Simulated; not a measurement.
Input and output for Ni(CO)4 (NiC4O4).

```yaml
crystal:
  periodic: [false, false, false]
  atoms:
    - {symbol: Ni, position_ang: [0.001472, -0.000114, 0.002227]}
    - {symbol: C, position_ang: [0.002464, -0.014797, 1.818176]}
    - {symbol: O, position_ang: [-0.003235, -0.020451, 2.972036]}
    - {symbol: C, position_ang: [1.711290, -0.001120, -0.607961]}
    - {symbol: O, position_ang: [2.796868, -0.003731, -0.999172]}
    - {symbol: C, position_ang: [-0.850491, 1.488989, -0.589287]}
    - {symbol: O, position_ang: [-1.391222, 2.434778, -0.969708]}
    - {symbol: C, position_ang: [-0.859825, -1.473989, -0.615362]}
    - {symbol: O, position_ang: [-1.407331, -2.409563, -1.010939]}
basis:
  gaussian: {orbitals: def2-SVPD}
hamiltonian: {xc: {name: wB97X}}
scf: {omitted_lower_state_checks: [starts]}
```

```sh
$ dft run in.yaml --threads 4 --pin off --events-out ev --progress --plain --max-ram 8704MiB
```

Output, abridged:

```
Functional definition: wB97X
1837 factors; their error is unknown
541 factors; integrals over basis functions are off by at most 1.9e-5 eV
mean field evaluation 1: about -53351.1057 eV, gradient 9.4e1 eV
mean field evaluation 2: about -53104.1978 eV, gradient 4.5e2 eV
mean field evaluation 4: about -53364.0901 eV, gradient 2.5e1 eV
mean field evaluation 8: about -53364.7906 eV, gradient 1.8e-1 eV
mean field evaluation 16: about -53364.8330 eV, gradient 6.4e-4 eV
mean field -53364.83299764 eV, -1961.1214406802 hartree, gradient 2.0e-5 eV, S^2 0.000000; 0 other end points of the search recorded, 0 dependent functions left out
reference -53364.83293367 eV, -1961.1214383293 hartree; 42, 42 occupied and 164, 164 virtual orbitals, 1837 factors
Total energy: -53364.83293367 eV, -1961.1214383293 hartree
Checks for a lower state left out: starts
```

It took 3.6 s on 4 threads of AMD EPYC 9R45 on a shared host, peak host memory 0.81 GiB.

The restricted singlet is unstable towards broken spin symmetry in Hartree–Fock (as tested in another run); at RKS ωB97X/def2-SVPD this wasn't settled.
